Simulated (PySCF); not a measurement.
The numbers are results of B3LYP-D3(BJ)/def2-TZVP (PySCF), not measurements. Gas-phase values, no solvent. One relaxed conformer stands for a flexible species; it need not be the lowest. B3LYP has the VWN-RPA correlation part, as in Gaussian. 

Reference species (SMILES): `C(NC)#N` (neutral, multiplicity 1).

| Property | Value |
|---|---|
| LUMO | -0.02 eV |
| HOMO–LUMO gap | 7.25 eV |
| HOMO | -7.28 eV |

After one change: the LUMO decreases by 1.54 eV; the HOMO–LUMO gap falls by 1.50 eV; the HOMO falls by 0.04 eV.

Task: Which change was made? The new species is one of these.
(A) `N=C=CN`
(B) `[H]/N=C\N=C` (C–N–C–N torsion 68°)
(C) `[H]/N=C\C=N/[H]` (N–C–C–N torsion 180°)

Result: B, `[H]/N=C\N=C` (C–N–C–N torsion 68°)
